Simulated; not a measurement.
Yb10+, 60 electrons, occupied as [Kr] 4d10 4f12 5s2. Calculated with a radial shooting solver on a logarithmic mesh with Libxc functionals: Dirac Kohn-Sham, BLYP, spin-unpolarised, spherical densities, finite nucleus; open shells fill j = l - 1/2 first; Fermi nuclear charge, rms radius 5.3108 fm.

Normalised radial functions P(r) = r R(r) (large component), r in bohr:

```
   r/bohr * 4p1/2, o 5s1/2 (the largest magnitude, 1.65, reaches the edge; | marks zero, & curves that meet)
 0.001831                             * o
 0.002097                             * o
 0.002403                             |*o
 0.002753                             |*o
 0.003154                             |*o
 0.003585                             |*o
 0.004107                             |* o
 0.004705                             |* o
  0.00539                             | *o
 0.006127                             | *o
 0.007019                             | *o
 0.008042                             |  &
 0.009213                             |  &
  0.01056                             |  o*
    0.012                             |  o*
  0.01374                             |  o *
  0.01575                             | o   *
  0.01804                             | o    *
   0.0205                             |o      *
  0.02349                             o        *
  0.02691                            o|         *
  0.03083                           o |         *
  0.03533                          o  |          *
  0.04015                         o   |          *
    0.046                        o    |         *
   0.0527                        o    |        *
  0.06038                        o    |      *
  0.06862                         o   |   *
  0.07862                          o  |*
  0.09007                         *  o|
   0.1032                     *       | o
   0.1182                 *           |   o
   0.1344              *              |     o
    0.154             *               |      o
   0.1764               *             |      o
   0.2021                   *         |    o
   0.2297                         *   | o
   0.2631                           o |   *
   0.3015                      o      |            *
   0.3454                   o         |                   *
   0.3957                  o          |                        *
   0.4497                    o        |                          *
   0.5152                        o    |                         *
   0.5903                             |o                    *
   0.6763                             |       o        *
   0.7686                             |           * o
   0.8806                             |       *         o
    1.009                             |   *              o
    1.156                             | *               o
    1.324                             |*             o
    1.505                             *          o
    1.724                             *      o
    1.976                             *   o
    2.263                             * o
    2.572                             *o
    2.947                             &
    3.377                             &
```

4p1/2: eigenvalue -548.34 eV, 2 radial nodes at r = 0.0804, 0.246 bohr, <r> = 0.494 bohr, 90 % of the charge inside 0.719 bohr. 5s1/2: eigenvalue -211.01 eV, 4 radial nodes at r = 0.0236, 0.0939, 0.244, 0.574 bohr, <r> = 1.09 bohr, 90 % of the charge inside 1.53 bohr.

Time and hardware: the run behind this took 0.14 s (wall time) on one thread (processor not recorded).
